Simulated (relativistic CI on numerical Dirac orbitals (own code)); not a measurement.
# Electric-dipole lines of Rg87+

Computed by Dirac-Coulomb-Breit CI, separate exchange-only KLI orbitals for each configuration, model QED (radiative potential, 1s self-energy scaled to tabulated hydrogen-like ionisation energies up to Z = 110 and extrapolated), unscaled Slater integrals (own radial code, finite nucleus).

CI space (outside the closed core [Ne]): 3s2 3p6 3d6, 3s2 3p5 3d7, 3s2 3p4 3d8, 3s 3p6 3d7, 3p6 3d8, 3s 3p5 3d8, 3s2 3p6 3d5 4s, 3s2 3p6 3d5 4p, 3s2 3p4 3d7 4s, 3s2 3p6 3d5 4d, 3s2 3p5 3d6 4s, 3s2 3p6 3d5 4f, 3s2 3p6 3d4 4s2, 3s2 3p6 3d5 5s, 3s2 3p5 3d5 4s2, 3s 3p6 3d6 4s. Levels of other configurations are missing.

| λ vac (nm) | Lower | Upper | A (s⁻¹) | E lower (10³ cm⁻¹) | E upper (10³ cm⁻¹) |
| --- | --- | --- | --- | --- | --- |
| 0.37441 | 3s2 3p6 3d6 3H_4 [18] | 3s2 3p5 3d7 3F°_4 [176] | 6.88e+13 | 7562.6 | 34271.4 |
| 0.37503 | 3s2 3p6 3d6 1I_6 [21] | 3s2 3p5 3d7 3G°_5 [177] | 1.47e+14 | 7627.4 | 34292.0 |
| 0.37505 | 3s2 3p6 3d6 3H_5 [19] | 3s2 3p5 3d7 3F°_4 [176] | 1.01e+14 | 7608.6 | 34271.4 |
| 0.37635 | 3s2 3p6 3d6 1G_4 [23] | 3s2 3p5 3d7 3D°_3 [178] | 1.15e+14 | 7750.0 | 34320.6 |
| 0.37670 | 3s2 3p6 3d6 5D_4 [4] | 3s2 3p5 3d7 3G°_5 [152] | 1.98e+13 | 3716.5 | 30262.8 |
| 0.37761 | 3s2 3p6 3d6 3D_3 [10] | 3s2 3p5 3d7 3D°_2 [154] | 1.02e+14 | 3946.5 | 30429.1 |
| 0.37770 | 3s2 3p6 3d6 3H_6 [6] | 3s2 3p5 3d7 3G°_5 [152] | 1.43e+14 | 3787.0 | 30262.8 |
| 0.37794 | 3s2 3p6 3d6 3G_5 [7] | 3s2 3p5 3d7 3G°_5 [152] | 6.52e+13 | 3803.8 | 30262.8 |
| 0.37844 | 3s2 3p6 3d6 5D_4 [4] | 3s2 3p5 3d7 3F°_4 [151] | 7.17e+13 | 3716.5 | 30141.1 |
| 0.37850 | 3s2 3p6 3d6 1G_4 [12] | 3s2 3p5 3d7 3F°_3 [156] | 1.37e+14 | 4143.6 | 30563.7 |
| 0.37861 | 3s2 3p6 3d6 5D_3 [5] | 3s2 3p5 3d7 3F°_4 [151] | 6.02e+13 | 3728.5 | 30141.1 |
| 0.37937 | 3s2 3p6 3d6 3H_4 [18] | 3s2 3p5 3d7 3H°_4 [169] | 4.85e+13 | 7562.6 | 33922.0 |
| 0.37969 | 3s2 3p6 3d6 3G_5 [7] | 3s2 3p5 3d7 3F°_4 [151] | 5.74e+13 | 3803.8 | 30141.1 |
| 0.38083 | 3s2 3p6 3d6 3F_4 [27] | 3s2 3p5 3d7 3G°_5 [177] | 6.20e+13 | 8033.2 | 34292.0 |
| 0.38114 | 3s2 3p6 3d6 1I_6 [21] | 3s2 3p5 3d7 3I°_6 [167] | 8.26e+13 | 7627.4 | 33864.6 |
| 0.39552 | 3s2 3p5 3d7 5G°_6 [28] | 3s 3p6 3d7 5F_5 [157] | 1.55e+14 | 8245.5 | 33528.6 |
| 0.39570 | 3s2 3p5 3d7 5G°_6 [47] | 3s 3p6 3d7 5F_5 [188] | 1.26e+14 | 12095.5 | 37367.0 |
| 0.39599 | 3s2 3p5 3d7 3F°_4 [35] | 3s 3p6 3d7 3D_3 [168] | 9.77e+13 | 8639.5 | 33892.4 |
| 0.39605 | 3s2 3p5 3d7 5G°_5 [46] | 3s 3p6 3d7 5F_4 [185] | 1.39e+14 | 12058.0 | 37307.2 |
| 0.39689 | 3s2 3p5 3d7 3I°_7 [51] | 3s 3p6 3d7 3H_6 [194] | 8.66e+13 | 12270.7 | 37466.7 |
| 0.39775 | 3s2 3p5 3d7 3G°_5 [30] | 3s 3p6 3d7 5F_5 [157] | 7.35e+13 | 8387.2 | 33528.6 |
| 0.40035 | 3s2 3p5 3d7 3F°_4 [37] | 3s 3p6 3d7 3F_4 [165] | 8.53e+13 | 8868.0 | 33846.3 |
| 1.0951 | 3s2 3p6 3d6 3P_2 [2] | 3s2 3p5 3d7 3P°_1 [41] | 8.62e+12 | 127.6 | 9259.3 |
| 1.1023 | 3s2 3p6 3d6 5D_4 [4] | 3s2 3p5 3d7 3F°_3 [68] | 4.08e+12 | 3716.5 | 12788.5 |
| 1.1040 | 3s2 3p6 3d6 5D_3 [5] | 3s2 3p5 3d7 3D°_2 [67] | 6.76e+12 | 3728.5 | 12786.3 |
| 1.1049 | 3s2 3p6 3d6 3F_4 [1] | 3s2 3p5 3d7 3D°_3 [39] | 1.26e+13 | 0.0 | 9050.2 |
| 1.1061 | 3s2 3p6 3d6 5D_4 [4] | 3s2 3p5 3d7 3G°_3 [65] | 7.28e+12 | 3716.5 | 12757.1 |
| 1.1074 | 3s2 3p6 3d6 3H_6 [6] | 3s2 3p5 3d7 3G°_5 [69] | 1.13e+13 | 3787.0 | 12817.3 |
| 1.1080 | 3s2 3p6 3d6 3G_5 [7] | 3s2 3p5 3d7 3F°_4 [70] | 1.10e+13 | 3803.8 | 12829.5 |
| 1.1172 | 3s2 3p6 3d6 3H_4 [18] | 3s2 3p5 3d7 3G°_3 [94] | 8.13e+12 | 7562.6 | 16513.5 |
| 1.1221 | 3s2 3p6 3d6 3F_3 [13] | 3s2 3p5 3d7 3D°_2 [79] | 8.10e+12 | 4175.4 | 13087.6 |
| 1.1244 | 3s2 3p6 3d6 1I_6 [21] | 3s2 3p5 3d7 1H°_5 [95] | 1.05e+13 | 7627.4 | 16521.2 |
| 1.1262 | 3s2 3p6 3d6 1G_4 [12] | 3s2 3p5 3d7 3F°_3 [77] | 8.19e+12 | 4143.6 | 13023.0 |
| 1.1264 | 3s2 3p6 3d6 3F_4 [27] | 3s2 3p5 3d7 3D°_3 [101] | 9.92e+12 | 8033.2 | 16911.0 |
| 1.1268 | 3s2 3p6 3d6 3H_5 [19] | 3s2 3p5 3d7 3G°_4 [93] | 8.55e+12 | 7608.6 | 16483.0 |
| 1.1276 | 3s2 3p6 3d6 3F_4 [1] | 3s2 3p5 3d7 3F°_4 [37] | 1.03e+13 | 0.0 | 8868.0 |
| 1.1391 | 3s2 3p6 3d6 1G_4 [12] | 3s2 3p5 3d7 1G°_4 [72] | 5.07e+12 | 4143.6 | 12922.1 |
| 1.1398 | 3s2 3p6 3d6 3P_2 [2] | 3s2 3p5 3d7 3D°_3 [38] | 3.29e+12 | 127.6 | 8901.2 |
| 1.1412 | 3s2 3p5 3d7 3F°_4 [37] | 3s2 3p4 3d8 3F_4 [111] | 1.17e+13 | 8868.0 | 17630.6 |
| 1.1468 | 3s2 3p6 3d6 5D_3 [5] | 3s2 3p5 3d7 3D°_3 [57] | 6.21e+12 | 3728.5 | 12448.5 |
| 1.1510 | 3s2 3p6 3d6 3H_6 [6] | 3s2 3p5 3d7 3H°_6 [60] | 6.29e+12 | 3787.0 | 12474.7 |
| 1.1525 | 3s2 3p6 3d6 5D_4 [4] | 3s2 3p5 3d7 3F°_4 [55] | 4.09e+12 | 3716.5 | 12393.3 |
| 1.1531 | 3s2 3p6 3d6 3P_2 [2] | 3s2 3p5 3d7 3P°_2 [36] | 5.54e+12 | 127.6 | 8800.2 |
| 1.1627 | 3s2 3p6 3d6 3G_5 [7] | 3s2 3p5 3d7 3H°_5 [56] | 3.55e+12 | 3803.8 | 12404.3 |
| 1.1923 | 3s2 3p6 3d6 3F_4 [1] | 3s2 3p5 3d7 3G°_5 [30] | 1.85e+12 | 0.0 | 8387.2 |

Terms are leading LS components. Brackets give the number of a level in order of energy, since labels repeat. The list gives strong lines, with weight on those to low levels, without lines whose two gauges differ by over a factor of 2.5, among the lowest 200 of 2758 levels, so that lines to higher ones, which can be the strongest, are missing. Levels whose partners in the same complex of configurations lie outside the list can be far off, and so can their lines. Rates are taken at the computed energies, electric ones in the length gauge.

At this charge energies of transitions that change n are usually good to better than 1 %, and those within a shell (Δn = 0) to a few per cent.

LS names give the leading component of a level, which can be under half, so a name can repeat, a term be missing and a line seem to break the LS rules.

Run time: the calculation behind this took 2.2 s (wall time) on one thread (processor not recorded).
